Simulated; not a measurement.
Isoelectronic series with 55 electrons, each ion in its NIST ground configuration. Calculated with a radial shooting solver on a logarithmic mesh with Libxc functionals: Dirac Kohn-Sham, PBEsol, spin-unpolarised, spherical densities, point nucleus; open shells fill j = l - 1/2 first. Total energies (hartree) and orbital eigenvalues (hartree):

| ion | configuration | E (hartree) | 4d5/2 | 4d3/2 | 4p3/2 | 4p1/2 |
|---|---|---|---|---|---|---|
| Cs | [Xe] 6s1 | -7787.1475 | -2.68935 | -2.77344 | -5.74282 | -6.24997 |
| Eu8+ | [Kr] 4d10 4f5 5s2 5p2 | -10831.5817 | -9.33597 | -9.53374 | -13.65470 | -14.74048 |
| Lu16+ | [Kr] 4d10 4f9 | -14486.3564 | -19.88828 | -20.28289 | -25.66761 | -27.74437 |
| Au24+ | [Kr] 4d10 4f9 | -18793.3891 | -35.75339 | -36.50042 | -43.27405 | -47.09926 |
| Fr32+ | [Kr] 4d10 4f9 | -23807.4615 | -55.81725 | -57.11456 | -65.32952 | -71.98369 |
| Am40+ | [Kr] 4d10 4f9 | -29613.2313 | -80.00682 | -82.11558 | -91.81996 | -102.9013 |

Estimate the row of Lr48+ ([Kr] 4d10 4f9).

Answer. E (hartree) -36337.2892; 4d5/2 -108.3024; 4d3/2 -111.5586; 4p3/2 -122.8027; 4p1/2 -140.7024.

Time and hardware: 7 timed runs behind this took 0.17 to 0.21 s of wall time each (median 0.18 s), on one thread (processor not recorded).
